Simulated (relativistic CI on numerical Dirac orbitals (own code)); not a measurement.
Radial parameters of Lv91+

Computed by Dirac-Coulomb-Breit CI, KLI orbitals optimised for each configuration, a model potential for QED, unscaled Slater integrals (own radial code, finite nucleus).

Slater integrals F^k, G^k are unscaled and averaged over j, outside the closed core [Ne]; ζ comes from projecting the Hamiltonian with its Breit term on Σ l·s of the shell.

- 3s2 3p6 3d7: F^2(3d,3d) = 1.031e+06, F^4(3d,3d) = 665030, ζ(3d) = 1.8485e+06 cm⁻¹; <r>(3d) = 0.09857, <r^2>(3d) = 0.01128 (bohr units).
- 3s2 3p5 3d8: ζ(3p) = 1.8497e+07, F^2(3d,3d) = 1.0305e+06, F^4(3d,3d) = 664680, F^2(3p,3d) = 912680, G^1(3p,3d) = 984290, G^3(3p,3d) = 647690, ζ(3d) = 1.8418e+06 cm⁻¹; <r>(3p) = 0.1046, <r^2>(3p) = 0.01294, <r>(3d) = 0.09861, <r^2>(3d) = 0.01129 (bohr units).
- 3s2 3p4 3d9: F^2(3p,3p) = 884440, ζ(3p) = 1.8503e+07, F^2(3p,3d) = 912470, G^1(3p,3d) = 984390, G^3(3p,3d) = 647650, ζ(3d) = 1.8351e+06 cm⁻¹; <r>(3p) = 0.1046, <r^2>(3p) = 0.01295, <r>(3d) = 0.09865, <r^2>(3d) = 0.0113 (bohr units).

Q: Give the Racah parameters of the d shell in 3s2 3p6 3d7.

A: B = F²/49 − 5F⁴/441 = 13501 cm⁻¹ and C = 35F⁴/441 = 52780 cm⁻¹.

Averages of the first 10 configurations, taken without configuration mixing, which lowers the lowest level and can move excited configurations by several eV; other configurations of the list can lie among them:

| Configuration | Parity | States | Average energy above the lowest level (eV) |
| --- | --- | --- | --- |
| 3s2 3p6 3d7 | even | 120 | 710.1 |
| 3s2 3p5 3d8 | odd | 270 | 2859.4 |
| 3s2 3p4 3d9 | even | 150 | 5023.7 |
| 3s 3p6 3d8 | even | 90 | 5622.6 |
| 3p6 3d9 | even | 10 | 10556.8 |
| 3s2 3p6 3d6 4s | even | 420 | 5332.5 |
| 3s 3p5 3d9 | odd | 120 | 7769.0 |
| 3s2 3p6 3d6 4p | odd | 1260 | 6386.4 |
| 3s2 3p6 3d6 4d | even | 2100 | 7218.7 |
| 3s2 3p4 3d8 4s | even | 1350 | 9619.1 |

Cost: the run behind this took 1.1 s of wall time on one thread (processor not recorded).
